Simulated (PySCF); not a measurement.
Al(H)2(OH)(OMe2) (C₂H₉AlO₂), SMILES COC.[OH][AlH2] (of its parts, which are bonded in the computed structure), neutral, multiplicity 1.

Geometry: PBE0-D3(BJ)/def2-SVP. The structure was generated by enumeration; whether it is a known compound was not checked.

Level of theory: IEF-PCM-M06-2X/def2-SVP (PySCF).

The values are the electrostatic part of the solvation free energy, E(continuum) − E(gas) at the gas-phase geometry, in a cavity of scaled van der Waals radii (PySCF's table); cavitation and dispersion terms are not included. A continuum can't describe solvent molecules that bind to the metal. In vacuum the orbital gap is 9.91 eV. The dipole moment in vacuum is 4.55 D.

Task: Estimate the values in water (ε = 78.36), diethylether (ε = 4.24), chloroform (ε = 4.71). (An estimate is asked for; the answer gives what the named calculation found.)

Result: 
| solvent | ε | ΔG(elec) (kcal/mol) | dipole (D) | gap (eV) |
|---|---|---|---|---|
| water | 78.36 | -10.1 | 5.39 | 10.44 |
| diethylether | 4.24 | -6.9 | 5.13 | 10.32 |
| chloroform | 4.71 | -7.2 | 5.15 | 10.33 |
